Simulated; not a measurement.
Trend from Ti to Rf: ionisation energy by Delta-SCF between NIST ground configurations, and size. Method: scalar-relativistic Kohn-Sham, PBE, spin-unpolarised, spherical densities, finite nucleus; Fermi nuclear charge, rms radius of each element as measured or else 0.836 A^(1/3) + 0.57 fm; computed with a radial shooting solver on a logarithmic mesh with Libxc functionals.

| species | configuration | configuration of the ion | IE (eV) | NIST (eV) | kind | -e(HOMO) (eV) | outermost | <r> outermost (bohr) |
|---|---|---|---|---|---|---|---|---|
| Ti | [Ar] 3d2 4s2 | [Ar] 3d2 4s1 | 7.347 | 6.828 | exp. | 4.259 (3d) | 4s | 3.51 |
| Zr | [Kr] 4d2 5s2 | [Kr] 4d2 5s1 | 7.137 | 6.634 | exp. | 3.599 (4d) | 5s | 3.73 |
| Hf | [Xe] 4f14 5d2 6s2 | [Xe] 4f14 5d1 6s2 | 6.501 | 6.825 | exp. | 2.690 (5d) | 6s | 3.45 |
| Rf | [Rn] 5f14 6d2 7s2 | [Rn] 5f14 6d1 7s2 | 5.603 | 6.02 | theory | 2.150 (6d) | 7s | 3.28 |

Reference values: NIST Atomic Spectra Database (exp. = measured, semi-emp. = semi-empirical, theory = theoretical value adopted there). Spin polarisation and multiplet splitting are left out, so open shells lie too high by an amount that depends on their filling. Spin-orbit splitting is averaged out at the scalar-relativistic level.

Beside tabulated values, note that spin-unpolarised runs miss the spin-polarisation part of the exchange energy of open shells, and scalar-relativistic runs lack spin-orbit coupling.

Run times: 8 timed runs behind this needed 0.07 to 0.2 s of wall time each (median 0.13 s), on one thread (processor not recorded).
